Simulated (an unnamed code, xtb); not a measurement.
# CH7AlCaGe: which of two structures lies lower

We compare a, a singlet given by its coordinates, with b, a singlet given by its coordinates. Both are isolated molecules in the gas phase, relaxed with r2SCAN-D4/def2-SVP.

a (Å):

```yaml
atoms:
  - { symbol: C, position_ang: [-0.2339, -1.7078, 0.5115] }
  - { symbol: Al, position_ang: [-0.1756, 0.1472, -0.1069] }
  - { symbol: Ca, position_ang: [-1.3268, 3.0968, -0.2310] }
  - { symbol: Ge, position_ang: [0.3034, 1.5860, -2.0101] }
  - { symbol: H, position_ang: [0.2693, -2.4056, -0.1764] }
  - { symbol: H, position_ang: [-1.2761, -2.0488, 0.6388] }
  - { symbol: H, position_ang: [0.2524, -1.8029, 1.4984] }
  - { symbol: H, position_ang: [-1.0279, 1.1713, 0.9151] }
  - { symbol: H, position_ang: [0.6282, 0.5073, -3.0838] }
  - { symbol: H, position_ang: [-1.2392, 0.9398, -1.6185] }
  - { symbol: H, position_ang: [-2.3035, 4.7389, 0.3648] }
```

Close contacts (Å): C1–Al2 1.96, Al2–Ca3 3.17, Al2–Ge4 2.43, Ca3–Ge4 2.85, C1–H5 1.10, C1–H6 1.10, C1–H7 1.10, Al2–H8 1.68, Al2–H10 2.01, Ca3–H8 2.26, Ca3–H11 2.00, Ge4–H9 1.56, Ge4–H10 1.72.

b (Å):

```yaml
atoms:
  - { symbol: C, position_ang: [-1.3510, 0.1333, 1.2452] }
  - { symbol: Al, position_ang: [0.1254, -0.6834, 0.2437] }
  - { symbol: Ca, position_ang: [1.9083, -2.3549, -0.8800] }
  - { symbol: Ge, position_ang: [1.8486, 0.1996, -1.5462] }
  - { symbol: H, position_ang: [-0.9870, 0.8932, 1.9572] }
  - { symbol: H, position_ang: [-2.0653, 0.6383, 0.5729] }
  - { symbol: H, position_ang: [-1.9181, -0.6160, 1.8234] }
  - { symbol: H, position_ang: [-0.2496, -2.0616, -0.7228] }
  - { symbol: H, position_ang: [1.2013, -1.7332, 1.0825] }
  - { symbol: H, position_ang: [2.1769, 1.6913, -1.2599] }
  - { symbol: H, position_ang: [3.0370, -0.4415, -0.5936] }
```

Close contacts (Å): C1–Al2 1.96, Al2–Ca3 2.69, Al2–Ge4 2.64, Ca3–Ge4 2.64, C1–H5 1.10, C1–H6 1.10, C1–H7 1.10, Al2–H8 1.72, Al2–H9 1.72, Ca3–H8 2.18, Ca3–H9 2.18, Ca3–H11 2.24, Ge4–H10 1.55, Ge4–H11 1.65.

Energies in hartree; the thermal terms are from r2SCAN-D4/def2-SVP harmonic frequencies (ideal gas, rigid rotor, one conformer each, 298.15 K, 1 atm) and include the zero-point energy:

```
                               a            b
E, CCSD(T)/def2-SVP  −3036.169207  −3036.178936
    E, MP2/def2-SVP  −3036.098260  −3036.108453
  E, MP2/def2-TZVPP  −3036.743102  −3036.754322
  zero-point energy      0.060917      0.065040
       H(298 K) − E      0.071297      0.074046
       G(298 K) − E      0.025595      0.031468
```

Correct the CCSD(T) difference for the basis set by the MP2 change, then work out ΔE, ΔE₀, ΔH and ΔG for a → b in kcal/mol (1 Eh = 627.51 kcal/mol) and the equilibrium ratio [b]/[a].

1. Differences b − a: CCSD(T) −0.009729, MP2 in the small set −0.010193, MP2 in the large set −0.011220 Eh.
2. ΔE = −0.009729 + (−0.011220 − (−0.010193)) = −0.010756 Eh = −6.75 kcal/mol.
3. ΔE₀ = ΔE + ΔZPE = −0.010756 + (+0.004123) Eh = −4.16 kcal/mol.
4. ΔH = ΔE + (+0.002749) Eh = −5.02 kcal/mol.
5. ΔG = ΔE + (+0.005873) Eh = −3.06 kcal/mol, so ΔS = (ΔH − ΔG)/T = −27.5 J/(mol K).
6. kT = 0.9442 mEh, so K = [b]/[a] = exp(−ΔG/kT) = exp(+5.17) ≈ 180.

Structure b is favoured at this temperature. An error of 1 kcal/mol in ΔG would change K by a factor of 5.4. Mirror images and further conformers aren't counted.

Other levels gave ΔE = −12.4 (r2SCAN-D4/def2-SVP); −0.8 (HF/def2-SVP); −6.4 (MP2/def2-SVP); −6.1 (CCSD(T)/def2-SVP) kcal/mol. The correlated steps freeze 20 core orbitals; the filled d shell of Ge is correlated; the last core shell of Ca is correlated, in a basis made for valence electrons. Programs: unnamed code.

The unnamed code was a development build.
